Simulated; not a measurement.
Values are calculated unless marked as measured or tabulated.
Og X, configuration [Xe] 4f14 5d10 5f14 6s1 6p6 6d10 (not the ground configuration). Code: a radial shooting solver on a logarithmic mesh with Libxc functionals. Model: scalar-relativistic Kohn-Sham, PBEsol, spin-polarised, spherical densities, finite nucleus; open shells are filled with parallel spins first (spin-orbit coupling, left out, can overturn this in heavy ions); Fermi nuclear charge, rms radius 6.14 fm (estimated from 0.836 A^(1/3) + 0.57 fm). Some entries of the table are withheld. Estimate them.

orbital  occ.  eigenvalue (hartree)  r(max) (bohr)
1s up       1             -8185.873       0.004490
1s down     1             -8185.863       0.004490
2s up       1             -1717.550        0.03069
2s down     1             -1717.545        0.03069
2p up       3             -1236.958        0.02960
2p down     3             -1236.953        0.02960
3s up       1             -470.1462        0.09000
3s down     1             -470.1417        0.09000
3p up       3             -342.9268         0.1006
3p down     3             -342.9224         0.1006
3d up       5             -274.3285        0.08394
3d down     5             -274.3241        0.08394
4s up       1             -141.6967         0.2001
4s down     1             -141.6907         0.2001
4p up       3             -100.6387         0.2291
4p down     3             -100.6319         0.2291
4d up       5             -74.61982         0.2324
4d down     5             -74.61234         0.2324
4f up       7             -51.57823         0.1949
4f down     7             -51.57123         0.1949
5s up       1             -42.48800         0.3961
5s down     1             -42.47760         0.3961
5p up       3             -28.59785         0.4617
5p down     3             -28.58544         0.4616
5d up       5             -18.89633         0.5060
5d down     5             -18.87837         0.5058
6s up       1                   (1)         0.7642
6s down     0                   (2)         0.7641
5f up       7             -10.17057         0.5444
5f down     7             -10.14663         0.5439
6p up       3                   (3)         0.9265
6p down     3                   (4)         0.9274
6d up       5              -5.45543          1.114
6d down     5              -5.44098          1.116

Answer. 
(1) 6s up eigenvalue (hartree): -12.56060
(2) 6s down eigenvalue (hartree): -12.52233
(3) 6p up eigenvalue (hartree): -8.41987
(4) 6p down eigenvalue (hartree): -8.39183

The run behind this took 0.38 s on one thread (processor not recorded).
